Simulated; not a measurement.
Values are calculated unless marked as measured or tabulated.
Species: the astatine ion At+. Configuration: [Hg] 6p4. Code: a radial shooting solver on a logarithmic mesh with Libxc functionals. Model: Dirac Kohn-Sham, PBEsol, spin-unpolarised, spherical densities, point nucleus; open shells are shared between the two j in proportion to 2j + 1.

Unscreened Slater integrals over Kohn-Sham orbitals (hartree). Large and small components are both included. Empty in this configuration: 7s1/2.

integral,value
"F0(6p3/2,6p3/2)",0.35246
"F2(6p3/2,6p3/2)",0.19114
"F0(6p3/2,6p1/2)",0.37256
"G2(6p3/2,6p1/2)",0.19449
"F0(6p3/2,6s1/2)",0.39550
"G1(6p3/2,6s1/2)",0.23096
"F0(6p3/2,5d5/2)",0.43646
"F2(6p3/2,5d5/2)",0.13319
"G1(6p3/2,5d5/2)",0.044390
"G3(6p3/2,5d5/2)",0.039618
"F0(6p3/2,7s1/2)",0.21692
"G1(6p3/2,7s1/2)",0.029837
"F0(6p1/2,6p1/2)",0.39795
"F0(6p1/2,6s1/2)",0.42800
"G1(6p1/2,6s1/2)",0.28647
"F0(6p1/2,5d5/2)",0.48523
"G3(6p1/2,5d5/2)",0.061394
"F0(6p1/2,7s1/2)",0.22052
"G1(6p1/2,7s1/2)",0.019258
"F0(6s1/2,6s1/2)",0.46813
"F0(6s1/2,5d5/2)",0.55346
"G2(6s1/2,5d5/2)",0.11156
"F0(6s1/2,7s1/2)",0.22465
"G0(6s1/2,7s1/2)",0.010310
"F0(5d5/2,5d5/2)",0.79204
"F2(5d5/2,5d5/2)",0.41669
"F4(5d5/2,5d5/2)",0.28025
"F0(5d5/2,7s1/2)",0.23410
"G2(5d5/2,7s1/2)",0.0097252
"F0(7s1/2,7s1/2)",0.17892

Cost: the run behind this needed 0.21 s of wall time on one thread (processor not recorded).
